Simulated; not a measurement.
Reaction (formal hydrolysis of the In–C bond): `C[CH2][In]([F])[SH]` + H₂O → `[OH][In]([F])[SH]` + `CC`

Program: an electronic-structure code. Geometries: PBE0-D4/def2-TZVP. ΔE: electronic, gas phase. CCSD(T)/CBS adds triple-zeta CCSD(T) − MP2 to the extrapolated MP2 energy (def2 sets, frozen cores). This one scheme is used for every species. def2 core potentials past Kr. For In outer-core shells are correlated without core-valence functions, which leaves a few kJ/mol of doubt a bond. One conformer a species, not always the lowest.

```csv
species,HF/CBS(def2) energy (Eh)
`C[CH2][In]([F])[SH]`,-765.58577
H₂O,-76.06721
`[OH][In]([F])[SH]`,-762.40802
`CC`,-79.26645
```

(1) Work out ΔE.

Largest T1 diagnostic among the species: 0.016.

## Answers

(1) ΔE = (-762.40802) + (-79.26645) − (-765.58577) − (-76.06721) = -0.02149 Eh = -13.5 kcal/mol. CCSD(T)/CBS gives -8.7 kcal/mol.

The D4 term adds +1.5 kcal/mol with B3LYP and +0.9 kcal/mol with PBE0; it sums over pairs of atoms, weighted by their polarisabilities, and B3LYP, whose exchange is more repulsive, gets the larger term. In def2-TZVPP, CCSD(T) changes the Hartree–Fock value by +4.5 kcal/mol (the triples alone add +0.3 kcal/mol) and MP2 changes it by +5.1 kcal/mol.

B3LYP here is the variant with VWN-RPA as its local correlation; programs differ in this.

Wall times of runs on species here (3 to 11 atoms): PBE0-D4/def2-TZVPP single point (4 runs), 0.2 to 7 s each; PBE0-D4/def2-TZVP vibrational analysis (3 runs), 0.8 s to 6.2 min each. They ran on 2 to 4 threads of AMD EPYC 7R13 (where recorded). Some hosts were shared, and the program was a development build.
